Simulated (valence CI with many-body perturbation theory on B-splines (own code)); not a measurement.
E1 line list for Cn30+

Method: valence CI with perturbative core correlation (CI+MBPT): four valence electrons over a frozen Dirac-Fock core [Xe] 4f14 5d10, a basis of 7 s, 7 p, 7 d, 7 f, 4 g, 2 h functions for each j, with the one-electron correlation potential Σ1 (screened to all orders), the two-electron term Σ2, the three-electron term Σ3, Breit, model QED; selected single and double excitations, second order for the rest, scaled by the run's own slope (own B-spline code, finite nucleus).

The last digits are not significant, and no measured levels were compared; by estimate large intervals hold to a few tenths of a per cent, small ones and those within an open d or f shell to about a per cent. The start configuration was taken from a lighter ion of the sequence.

Lines 151 to 200 of 547 in falling wavelength, among levels below 42.384 eV, chosen from the strongest by gf and those to the six lowest levels. Wavelengths and rates use the calculated energies. Electric multipoles are in the length gauge, E1 and E2 with the static RPA response of the core. Weak lines are less certain than strong ones. Lines between different terms over intervals too small for the method are left out, as are lines whose strength nearly cancels. Where a level lies close to another of its J and parity, the split of strength between their lines is uncertain. The highest levels of a list are the least certain.

Levels are named by their leading jj configuration (3d3/2^4 stands for four electrons in 3d with j = 3/2), which in mixed levels can hold well under half, so a name can repeat and another be missing. Letters in brackets count levels of one name in rising energy.

```tsv
λ vac (Å)	Upper	Lower	A (s⁻¹)	S (a.u.) with core polarisation	S without
1275	(5f5/2 5f7/2^2 6s) J=2 [e]	(5f5/2^2 5f7/2^2) J=2 [f]	2.51e+04	1.29e-04	1.89e-04
1273	(5f7/2^3 6s) J=5 [a]	(5f5/2 5f7/2^3) J=5 [a]	1.99e+04	2.23e-04	3.29e-04
1261	(5f5/2 5f7/2^2 6s) J=7 [c]	(5f5/2^2 5f7/2^2) J=6 [c]	1.99e+04	2.95e-04	4.43e-04
1259	(5f5/2 5f7/2^2 6s) J=4 [b]	(5f5/2^2 5f7/2^2) J=5 [a]	1.36e+04	1.21e-04	1.75e-04
1253	(5f5/2^2 5f7/2^2) J=5 [a]	(5f5/2^3 6s) J=4	8.67e+02	9.26e-06	1.38e-05
1252	(5f5/2^2 5f7/2 6s) J=1 [a]	(5f5/2^3 5f7/2) J=2 [a]	4.22e+04	1.23e-04	1.78e-04
1243	(5f5/2^2 5f7/2 6s) J=3 [a]	(5f5/2^3 5f7/2) J=4 [a]	9.48e+03	6.29e-05	9.26e-05
1227	(5f7/2^4) J=2 [b]	(5f5/2 5f7/2^2 6s) J=3 [b]	2.41e+04	1.10e-04	1.64e-04
1226	(5f5/2 5f7/2^2 6s) J=7 [c]	(5f5/2^2 5f7/2^2) J=7 [b]	1.07e+04	1.46e-04	2.15e-04
1224	(5f5/2 5f7/2^3) J=6 [d]	(5f5/2 5f7/2^2 6s) J=6 [b]	1.89e+04	2.22e-04	3.33e-04
1223	(5f5/2^2 5f7/2 6s) J=5 [b]	(5f5/2^3 5f7/2) J=4 [a]	5.16e+03	5.13e-05	7.37e-05
1223	(5f5/2 5f7/2^2 6s) J=6 [b]	(5f5/2^2 5f7/2^2) J=5 [a]	1.18e+04	1.38e-04	2.02e-04
1221	(5f5/2^2 5f7/2 6s) J=3 [b]	(5f5/2^3 5f7/2) J=3 [b]	4.29e+04	2.70e-04	3.99e-04
1220	(5f5/2 5f7/2 6s^2) J=6	(5f5/2^2 5f7/2 6s) J=5 [d]	3.35e+04	3.90e-04	5.77e-04
1216	(5f5/2^2 5f7/2^2) J=5 [b]	(5f5/2^3 6s) J=5	8.92e+03	8.70e-05	1.31e-04
1214	(5f5/2 5f7/2^2 6s) J=6 [c]	(5f5/2^2 5f7/2^2) J=5 [b]	1.23e+04	1.41e-04	2.09e-04
1211	(5f5/2^2 5f7/2 6s) J=5 [d]	(5f5/2^3 5f7/2) J=4 [b]	1.04e+05	9.99e-04	1.47e-03
1208	(5f5/2^2 5f7/2 6s) J=6 [c]	(5f5/2^3 5f7/2) J=5 [b]	8.54e+04	9.65e-04	1.43e-03
1207	(5f5/2^2 5f7/2 6s) J=2 [b]	(5f5/2^3 5f7/2) J=3 [a]	4.57e+04	1.98e-04	2.92e-04
1205	(5f5/2 5f7/2^3) J=3 [c]	(5f5/2^2 5f7/2 6s) J=4 [c]	1.65e+04	9.95e-05	1.48e-04
1200	(5f5/2 5f7/2^2 6s) J=5 [c]	(5f5/2^2 5f7/2^2) J=4 [b]	4.59e+04	4.31e-04	6.31e-04
1200	(5f5/2^2 5f7/2 6s) J=5 [c]	(5f5/2^3 5f7/2) J=5 [b]	4.02e+04	3.78e-04	5.55e-04
1193	(5f5/2 5f7/2^2 6s) J=4 [g]	(5f5/2^2 5f7/2^2) J=5 [e]	5.56e+04	4.20e-04	6.16e-04
1193	(5f5/2^2 5f7/2 6s) J=4 [c]	(5f5/2^3 5f7/2) J=3 [b]	2.90e+04	2.19e-04	3.20e-04
1193	(5f5/2 5f7/2^3) J=2 [c]	(5f5/2^2 5f7/2 6s) J=3 [d]	2.07e+04	8.66e-05	1.28e-04
1186	(5f5/2^2 5f7/2^2) J=0 [c]	(5f5/2 5f7/2^2 6s) J=1 [b]	1.10e+05	9.08e-05	1.34e-04
1184	(5f5/2 5f7/2^2 6s) J=4 [g]	(5f5/2^2 5f7/2^2) J=3 [e]	4.64e+04	3.42e-04	5.05e-04
1180	(5f5/2 5f7/2^3) J=1 [c]	(5f5/2 5f7/2^2 6s) J=1 [a]	5.08e+04	1.24e-04	1.78e-04
1174	(5f7/2^3 6s) J=6	(5f5/2 5f7/2^3) J=6 [a]	3.17e+04	3.29e-04	4.87e-04
1172	(5f5/2 5f7/2^3) J=5 [b]	(5f5/2^2 5f7/2 6s) J=5 [b]	1.55e+04	1.36e-04	2.01e-04
1166	(5f7/2^2 6s^2) J=6	(5f5/2 5f7/2^2 6s) J=6 [d]	1.14e+04	1.16e-04	1.66e-04
1164	(5f5/2 5f7/2^3) J=7 [c]	(5f5/2^2 5f7/2 6s) J=7 [b]	2.38e+04	2.78e-04	4.20e-04
1162	(5f5/2 5f7/2^3) J=5 [e]	(5f5/2^2 5f7/2 6s) J=5 [d]	1.52e+04	1.30e-04	1.94e-04
1162	(5f5/2^2 5f7/2 6s) J=8	(5f5/2^3 5f7/2) J=8	3.99e+04	5.26e-04	7.77e-04
1161	(5f7/2^3 6s) J=6	(5f5/2 5f7/2^3) J=5 [a]	1.20e+04	1.21e-04	1.75e-04
1156	(5f5/2 5f7/2^3) J=8 [b]	(5f5/2^2 5f7/2 6s) J=8	6.74e+03	8.73e-05	1.30e-04
1153	(5f5/2 5f7/2^2 6s) J=3 [a]	(5f5/2^2 5f7/2^2) J=4 [a]	3.42e+04	1.81e-04	2.69e-04
1152	(5f5/2^2 5f7/2 6s) J=2 [c]	(5f5/2^3 5f7/2) J=2 [b]	2.20e+04	8.32e-05	1.21e-04
1151	(5f5/2^2 5f7/2 6s) J=4 [c]	(5f5/2^3 5f7/2) J=3 [a]	2.38e+04	1.61e-04	2.33e-04
1150	(5f5/2^3 6s) J=2 [b]	(5f5/2^4) J=2	8.68e+03	3.26e-05	5.06e-05
1144	(5f5/2 5f7/2^2 6s) J=3 [e]	(5f5/2^2 5f7/2^2) J=3 [e]	8.42e+04	4.35e-04	6.36e-04
1142	(5f5/2 5f7/2^2 6s) J=4 [c]	(5f5/2^2 5f7/2^2) J=5 [a]	3.91e+04	2.59e-04	3.86e-04
1142	(5f5/2 5f7/2^3) J=4 [c]	(5f5/2^2 5f7/2 6s) J=5 [b]	1.65e+04	1.09e-04	1.63e-04
1139	(5f5/2^2 5f7/2 6s) J=4 [d]	(5f5/2^3 5f7/2) J=4 [b]	1.11e+05	7.26e-04	1.07e-03
1128	(5f5/2^2 5f7/2 6s) J=4 [a]	(5f5/2^3 5f7/2) J=5 [a]	3.11e+03	1.98e-05	2.89e-05
1125	(5f7/2^3 6s) J=4	(5f5/2 5f7/2^3) J=5 [a]	6.87e+04	4.35e-04	6.47e-04
1123	(5f5/2 5f7/2^2 6s) J=1 [b]	(5f5/2^2 5f7/2^2) J=0 [a]	5.42e+04	1.14e-04	1.68e-04
1122	(5f5/2 5f7/2^3) J=2 [c]	(5f5/2^2 5f7/2 6s) J=1 [b]	6.00e+04	2.09e-04	3.08e-04
1122	(5f5/2^2 5f7/2 6s) J=8	(5f5/2^3 5f7/2) J=7	1.82e+04	2.15e-04	3.17e-04
1120	(5f5/2 5f7/2^2 6s) J=3 [d]	(5f5/2^2 5f7/2^2) J=3 [d]	1.79e+04	8.69e-05	1.24e-04
```

Time and hardware: the calculation behind this needed 4.1 min on one thread of Intel Xeon at 2.3 GHz. The host was shared, so the time is rough.
